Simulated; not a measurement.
Compare A (`O/C=C/[SiH2][SiH3]`) with its isomer B (`C=CO[SiH2][SiH3]`).

Program: an electronic-structure code. Geometries: PBE0-D4/def2-TZVP. ΔE: electronic, gas phase. CCSD(T)/CBS adds triple-zeta CCSD(T) − MP2 to the extrapolated MP2 energy (def2 sets, frozen cores). DFT in def2-TZVPP. One conformer a species, not always the lowest.

(1) Which is lower in electronic energy at CCSD(T)/CBS, and by how much? (Best estimate.)

(2) Give E(B) − E(A) in kJ/mol with CCSD(T)/def2-TZVPP, PBE-D4, B2PLYP, PBE0-D4, CCSD/def2-TZVPP, ωB97M-V, HF/def2-TZVPP. (Estimate.)

Largest T1 diagnostic: 0.013.

Answers

(1) The calculation gave: B, by 67.1 kJ/mol.

(2) Computed: CCSD(T)/def2-TZVPP -67.1, PBE-D4 -53.6, B2PLYP -69.9, PBE0-D4 -57.1, CCSD/def2-TZVPP -69.9, ωB97M-V -65.6, HF/def2-TZVPP -83.0. None reverses the order clearly.

From PBE to PBE0 (25 % exact exchange), in def2-TZVPP and without D4, E(B) − E(A) moves by −3.4 kJ/mol. In def2-TZVPP, CCSD(T) changes the Hartree–Fock value by +15.9 kJ/mol (the triples alone add +2.8 kJ/mol) and MP2 changes it by +16.8 kJ/mol.

Wall times of runs on species here (13 atoms): PBE-D4/def2-TZVPP single point (2 runs), 2.5 to 3.3 s each; PBE0-D4/def2-TZVP vibrational analysis, 3.8 min. They ran on 4 threads of Arm Neoverse V1 or Intel Xeon Platinum 8488C. The hosts were shared, and the program was a development build.
